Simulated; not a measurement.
The structure below was handed to an optimiser as a first guess. H6S2Si2 (intended: SMILES [SiH3]SS[SiH3]), torsions set: Si1-S2-S3-Si4 = 120 deg, H5-Si1-S2-S3 = 120 deg, S2-S3-Si4-H8 = -60 deg.

```xyz
10

Si     1.1951     0.7451     1.6813
S     -0.2543     1.4223     0.2470
S      0.5989     0.2496    -1.3124
Si    -1.2200    -0.8553    -1.6087
H      1.9463     1.8973     2.2016
H      2.1247    -0.1902     1.0310
H      0.5156     0.0622     2.7920
H     -1.5787    -1.5529    -0.3650
H     -1.0226    -1.8410    -2.6817
H     -2.3050     0.0628    -1.9851
```
Charge 0, spin multiplicity 1.

Calculation: PBE/def2-TZVP, restricted as run.

After 16 energy evaluations the energy has fallen by 5.92 kcal/mol and the intended bonds are there. The end point (C2): minimum. The set torsions now read 97, 180, -61°.

Final geometry:
```xyz
10

Si     1.2359     0.6758     1.5412
S      0.3640     1.6355    -0.1846
S      0.6639     0.0616    -1.5490
Si    -1.3109    -0.7997    -1.4147
H      1.1142     1.6752     2.6480
H      2.6713     0.3533     1.2893
H      0.4894    -0.5718     1.8818
H     -1.5917    -1.2552    -0.0207
H     -1.2940    -1.9666    -2.3511
H     -2.3422     0.1918    -1.8402
```

Bonds are judged by distance (1.2 times the sum of covalent radii, 1.32 for bridging hydrogen, 1.5 where pieces are held stiffly; atoms across a flat four-ring of two O, N, S or halogen bridges, and doubly bridged s-block atoms, are not joined).
